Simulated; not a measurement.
Reactions of CH7BOSi (`BO[SiH2]C`).

Computed with an electronic-structure code on PBE0-D4/def2-TZVP structures; ΔE is electronic, products minus reactants. CCSD(T)/CBS adds triple-zeta CCSD(T) − MP2 to the extrapolated MP2 energy (def2 sets, frozen cores). This one scheme is used for every species. Functionals use def2-TZVPP. For As, Ge outer-core shells are correlated without core-valence functions, which leaves a few kJ/mol of doubt a bond. Scalar relativity is left out up to krypton. One conformer a species, not always the lowest.

```tsv
reaction	B2PLYP (kcal/mol)	CCSD(T)/CBS(def2) (kcal/mol)
`BO[SiH2]C` + `N[SiH2][SiH3]` → `BN[SiH2][SiH3]` + `C[SiH2]O`	0.6	0.1
`BO[SiH2]C` + `O[SiH2][GeH3]` → `BO[SiH2][GeH3]` + `C[SiH2]O`	0.6	0.2
`BO[SiH2]C` + CH₃SH → `BO[SiH2]SC` + CH₄	-15.0	-15.7
`BO[SiH2]C` + arsine → `C[SiH2][AsH2]` + `BO`	15.2	14.0
```

Largest T1 diagnostic: 0.014, for `BO`.

Wall times of runs on species here: CCSD(T)/def2-TZVPP single point (12 runs), 0.55 s to 5.4 min each. They ran on 2 to 4 threads of various AMD EPYC, Arm Neoverse and Intel Xeon processors (where recorded), plus one NVIDIA H100 GPU for one of the runs. Some shared hosts and GPUs; development build.
